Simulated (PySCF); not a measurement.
# Magnetisability: SMILES C[AsH][AlH][F], CH5AlAsF

Molfile (atoms numbered from 1):
```
CH5AlAsF
     RDKit          3D

  9  8  0  0  0  0  0  0  0  0999 V2000
   -1.3374   -0.2398    0.1198 C   0  0  0  0  0  0  0  0  0  0  0  0
   -0.3217    0.3820   -1.3491 As  0  0  0  0  0  3  0  0  0  0  0  0
    1.8183    0.0481   -0.2456 Al  0  0  0  0  0  3  0  0  0  0  0  0
    3.3830    0.3943   -0.1777 F   0  0  0  0  0  0  0  0  0  0  0  0
   -2.2061   -1.0701   -0.4283 H   0  0  0  0  0  0  0  0  0  0  0  0
   -2.1769    0.5393    0.4155 H   0  0  0  0  0  0  0  0  0  0  0  0
   -0.8369   -0.6328    1.0936 H   0  0  0  0  0  0  0  0  0  0  0  0
   -0.1745    1.8389   -0.7788 H   0  0  0  0  0  0  0  0  0  0  0  0
    2.1036   -1.4212    0.8798 H   0  0  0  0  0  0  0  0  0  0  0  0
  1  2  1  0
  2  3  1  0
  3  4  1  0
  1  5  1  0
  1  6  1  0
  1  7  1  0
  2  8  1  0
  3  9  1  0
M  END
```

Method: GIAO B97-2/pcSseg-1 magnetisability, rotational g tensor and spin-rotation constants, non-relativistic, gas phase (PySCF 2.14.0). Geometry: GFN2-xTB, normal-mode sample at 1000 K.

The calculation is non-relativistic, which matters for the atoms heavier than Zn.

(1) What are the magnetisability and the molar susceptibility?

(2) Split it along the inertial axes a, b, c into diamagnetic and paramagnetic parts about the centre of mass, with the quadrupole moment.

(3) And the rotational g tensor?

Results:

(1) Isotropic -1084 × 10⁻³⁰ J/T², or -65.3 × 10⁻⁶ cm³/mol; principal values -1214, -1044, -993 × 10⁻³⁰ J/T², anisotropy 200 × 10⁻³⁰ J/T² (root of half the summed squared differences of the principal values). The susceptibility is in cgs units.

(2) 
| axis | χ (10⁻⁶ cm³/mol) | diamagnetic (10⁻⁶ cm³/mol) | paramagnetic (10⁻⁶ cm³/mol) | summed x² of all electrons (Å²) | quadrupole Θ (D Å) |
| --- | --- | --- | --- | --- | --- |
| a | -61.0 | -232.0 | 171.0 | 175.5 | -9.21 |
| b | -71.7 | -804.3 | 732.6 | 40.6 | +1.57 |
| c | -63.2 | -916.7 | 853.6 | 14.1 | +7.64 |

Anisotropies 2χaa − χbb − χcc = +12.9 and 2χbb − χaa − χcc = -19.2 × 10⁻⁶ cm³/mol. Θ is traceless in Buckingham's convention.

(3) 
```
axis  rotational constant (GHz)        g  nuclear part  electronic part
   a                     9.1024  -0.0775        0.6538          -0.7314
   b                     1.5063  -0.0098        0.5087          -0.5184
   c                     1.3303  -0.0162        0.5173          -0.5334
```
Asymmetric top; isotopes 27Al, 75As, 12C, 19F, 1H; no vibrational averaging.

The PySCF run behind this (9 atoms in its input) took 19 s of wall time on one thread of Arm Neoverse N1, with a peak memory of 0.67 GiB. The host was shared with other jobs.
